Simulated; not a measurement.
The numbers below are computed, except where a source is named.
Og0.4+, 117.6 electrons, occupied as [Rn] 5f14 6d(up 5, down 4.6) 7s2 7p6 (fractional occupations, a model configuration).

Code: a radial shooting solver on a logarithmic mesh with Libxc functionals. Model: scalar-relativistic Kohn-Sham, r2SCAN, spin-polarised, spherical densities, finite nucleus; meta-GGA in the generalised Kohn-Sham scheme; Fermi nuclear charge, rms radius 6.14 fm (estimated from 0.836 A^(1/3) + 0.57 fm).

Energy parts (hartree):
part                        energy
total                  -54163.8428
kinetic                 75594.7561
electron-nucleus      -147810.1565
Hartree                 18806.0865
exchange-correlation     -754.5289

Orbitals (lengths in bohr, moments of r in powers of bohr; <r^-3> diverges for s and p1/2):
orbital  occ.  eigenvalue (hartree)  <r^-3>       <r>   <1/r>
1s up       1             -8191.961       -  0.008800   217.3
1s down     1             -8191.961       -  0.008800   217.3
2s up       1             -1717.261       -   0.03706   51.23
2s down     1             -1717.260       -   0.03706   51.23
2p up       3             -1235.037  151100   0.03876   33.79
2p down     3             -1235.036  151100   0.03876   33.79
3s up       1             -467.7361       -   0.09756   17.91
3s down     1             -467.7357       -   0.09756   17.91
3p up       3             -339.8628   40800    0.1092   13.27
3p down     3             -339.8625   40800    0.1092   13.27
3d up       5             -270.8073    3266    0.1015   11.78
3d down     5             -270.8063    3266    0.1015   11.78
4s up       1             -138.3292       -    0.2081   7.764
4s down     1             -138.3281       -    0.2081   7.764
4p up       3             -97.01603   12150    0.2382   6.079
4p down     3             -97.01539   12150    0.2382   6.079
4d up       5             -70.71670   925.0    0.2467   5.395
4d down     5             -70.71577   925.0    0.2467   5.395
4f up       7             -47.46265   216.3    0.2330   5.007
4f down     7             -47.46161   216.3    0.2330   5.007
5s up       1             -38.47749       -    0.4081   3.679
5s down     1             -38.47454       -    0.4081   3.679
5p up       3             -24.63204    3579    0.4784   2.932
5p down     3             -24.62967    3578    0.4784   2.932
5d up       5             -14.81926   247.1    0.5352   2.518
5d down     5             -14.81723   247.1    0.5352   2.518
5f up       7              -5.97178   45.69    0.6110   2.114
5f down     7              -5.96891   45.70    0.6108   2.114
6s up       1              -8.44546       -    0.8050   1.738
6s down     1              -8.43931       -    0.8045   1.740
6p up       3              -4.39267   830.8     1.001   1.329
6p down     3              -4.38022   832.6     1.001   1.331
6d up       5              -1.54164   41.83     1.292   1.006
6d down   4.6              -1.52791   41.81     1.293   1.005
7s up       1              -1.20673       -     1.783  0.7349
7s down     1              -1.19839       -     1.787  0.7324
7p up       3              -0.39624   105.0     2.585  0.4892
7p down     3              -0.39474   103.9     2.591  0.4877

The highest occupied level is 7p down at -10.741 eV. The electron density at the nucleus is 7.182e+07 e/bohr^3 (large components only). The spin density at the nucleus is 7.00 e/bohr^3 (1s -0.27, 2s -6.19, 3s 4.63, 4s 7.03, 5s -2.18, 6s -52.12, 7s 56.11). Summed over all electrons, <r^2> = 92.34 bohr^2, which gives a Langevin (diamagnetic) susceptibility term of -73.1 x 10^-6 cm^3/mol. Spin moment in Bohr magnetons: 0.4. The density falls to 0.001 e/bohr^3 at r = 4.62 bohr.

The run behind this took 0.32 s of wall time on one thread (processor not recorded).
